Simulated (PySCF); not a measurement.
# MP2, SCS-MP2 and SOS-MP2 from spin components

System: formamide (CH$_{3}$NO), singlet, at a GFN2-xTB geometry. Level: MP2/def2-SVP (PySCF). Sums are taken with unrounded values, so a last digit can differ.

The PySCF input:
```python
from pyscf import gto, scf, mp

mol = gto.M(
    atom='''
N    -1.05641616    0.21385327    0.11334147
C     0.27617595    0.30708658   -0.05688787
O     1.03166666   -0.62674585   -0.07930566
H    -1.46659335   -0.69896438    0.23212765
H    -1.65672911    1.01799139    0.12649041
H     0.60784657    1.35544742   -0.17623582
''',
    basis='def2-svp',
    verbose=4,
)

mf = scf.RHF(mol)
mf.kernel()

pt = mp.MP2(mf, frozen=3)
pt.kernel()
print('E(MP2) = %.10f' % pt.e_tot)
```

It gave an SCF energy of -168.806998 Eh, a same-spin correlation energy of -0.124209 Eh and an opposite-spin one of -0.356264 Eh.

**Question.** Work out the MP2, SCS-MP2 (6/5 and 1/3) and SOS-MP2 (1.3 and 0) correlation and total energies.

**Answer.** MP2: -0.356264 + (-0.124209) = -0.480473 Eh, total -169.287472 Eh, as the program printed. SCS-MP2: 1.2 × (-0.356264) + (-0.124209)/3 = -0.468920 Eh, total -169.275918 Eh. SOS-MP2: 1.3 × (-0.356264) = -0.463143 Eh, total -169.270142 Eh. Opposite spins carry 74 % of the MP2 correlation; same-spin pairs are already kept apart by exchange.
